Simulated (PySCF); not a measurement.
## BOBr + HCl → BOCl + HBr

Level: PBE0 in the def2-TZVP basis family, all electrons, no relativity, computed in PySCF with density fitting; open shells unrestricted.

```csv
species,state and structure,E (Eh),ZPE (kJ/mol),H(298 K) − H(0) (kJ/mol),S° (J/(mol K))
BOBr,"singlet, C∞v, B–Br 1.835 Å, B–O 1.203 Å; Br–B–O 180.0°",-2673.93003,19.9,10.9,248.0
HCl,"singlet, C∞v, H–Cl 1.279 Å",-460.66440,17.9,8.7,186.6
BOCl,"singlet, C∞v, B–Cl 1.681 Å, B–O 1.204 Å; Cl–B–O 180.0°",-560.13955,21.3,10.5,236.4
HBr,"singlet, C∞v, H–Br 1.421 Å",-2574.45811,16.0,8.7,198.5
```

**Question.** What is the electronic reaction energy?

**Answer.** At PBE0/def2-TZVP, ΔE = -8.5 kJ/mol from the differences of the total energies times 2625.5, downhill. 

**Question.** Add zero-point, thermal and entropy terms for 298.15 K and 1 bar.

**Answer.** ΔZPE = -0.5 and Δ[H(298) − H(0)] = -0.4 kJ/mol give ΔH° = -9.4 kJ/mol. ΔS° = 0.3 J/(mol K), so ΔG° = -9.4 − 298.15 × (0.0003) = -9 kJ/mol and log₁₀K = 1.7.

The structures come from searches over a few start shapes, so lower isomers are not excluded.

Time and hardware: 4 timed runs behind this (inputs of 2 to 3 atoms) took 4 to 34 s of wall time each, on 1 to 2 threads of various Arm Neoverse and Intel Xeon processors. The hosts were shared, so the times are rough.
